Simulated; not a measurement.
`BOB[SiH2][AlH2]` + `C=CCN` → `BNCC=C` + `OB[SiH2][AlH2]`  (ligand exchange at a B–O bond)

Isolated molecules relaxed with PBE0-D4/def2-TZVP; ΔE leaves out vibrations. CBS: MP2 limit from def2 TZ/QZ plus the TZ coupled-cluster correction, frozen cores. DFT in def2-TZVPP. Each species was taken in one conformer, which may not be the lowest.

| level | ΔE (kJ/mol) | difference from CCSD(T)/CBS |
| --- | --- | --- |
| r2SCAN-D4 | -47.8 | 2.5 |
| B2PLYP | -48.1 | 2.2 |
| PBE-QIDH | -53.1 | -2.8 |
| PBE | -49.9 | 0.4 |
| BLYP | -42.3 | 8.0 |
| r2SCAN | -47.7 | 2.6 |
| LC-ωPBE | -51.9 | -1.6 |
| CCSD/def2-TZVPP | -51.5 | -1.2 |
| HF/CBS(def2) | -35.7 | 14.6 |
| MP2/CBS(def2) | -52.6 | -2.3 |
| CCSD(T)/CBS | -50.3 | 0 |

Largest T1 diagnostic among the species: 0.017.

Leaving LDA and LC-ωPBE aside and taking each functional with its dispersion term where it has one, the values, not all of them listed here, spread over 9.2 kJ/mol, from PBE-QIDH to BLYP-D4. LDA lies −5.0 kJ/mol from PBE without D4. In def2-TZVPP, CCSD(T) changes the Hartree–Fock value by −16.3 kJ/mol (the triples alone add −2.1 kJ/mol) and MP2 changes it by −18.6 kJ/mol.

CCSD(T)/CBS has its own doubt, a few kJ/mol and more with outer-core shells, so smaller differences from it don't rank the levels.

Wall-clock times of runs on species here (10 to 13 atoms): BLYP-D4/def2-TZVPP single point (4 runs), 1.1 to 2.1 s each; PBE0-D4/def2-TZVP vibrational analysis (4 runs), 63 s to 2.8 min each. They ran on 2 to 4 threads of AMD EPYC 9B45 or Arm Neoverse V1 (where recorded). Some hosts were shared with other jobs. The program was a development build.
